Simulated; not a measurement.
Reactions of `CBCBO`.

Computed with an electronic-structure code on PBE0-D4/def2-TZVP structures; ΔE is electronic, products minus reactants. CBS: MP2 limit from def2 TZ/QZ plus the TZ coupled-cluster correction, frozen cores. This one scheme is used for every species. For Ga outer-core shells are correlated without core-valence functions, which leaves a few kJ/mol of doubt a bond. Scalar relativity is left out up to krypton. One conformer a species, not always the lowest.

| reaction | HF/CBS(def2) (kJ/mol) |
| --- | --- |
| `CBCBO` + `O=CO` → `CBOC=O` + `CBO` | -114 |
| `CBCBO` + `[GaH3]` → `O[BH][GaH2]` + `CBC` | 44 |
| `CBCBO` + `NB(O)O` → `COB(N)O` + `BCBO` | 90 |
| `CBCBO` + NH₃ → `CBCN` + `BO` | 92 |
| `CBCBO` + `C[SiH](O)O` → `CO[SiH](C)O` + `BCBO` | 93 |
| `CBCBO` + H₂S → `OBS` + `CBC` | -59 |
| `CBCBO` + H–F → `CBCF` + `BO` | 88 |
| `CBCBO` + `OCS` → `OBSCO` + `CBC` | -65 |
| `CBCBO` + NH₃ → `NCBO` + `BC` | 87 |
| `CBCBO` + dimethylamine → `CBN(C)C` + `CBO` | -128 |

(1) Give the CCSD(T)/CBS values in the same order. (An estimate is asked.)

Largest T1 diagnostic: 0.016, for `O=CO`.

Answers

(1) The calculation gave: -97, 38, 104, 109, 110, -54, 123, -67, 98, -137 kJ/mol.

Wall times of runs on species here: PBE0-D4/def2-TZVP vibrational analysis (21 runs), 1.2 s to 3.1 min each. They ran on 2 to 4 threads of various AMD EPYC, Arm Neoverse and Intel Xeon processors (where recorded), plus one NVIDIA H100 GPU for one of the runs. Some shared hosts and GPUs; development build.
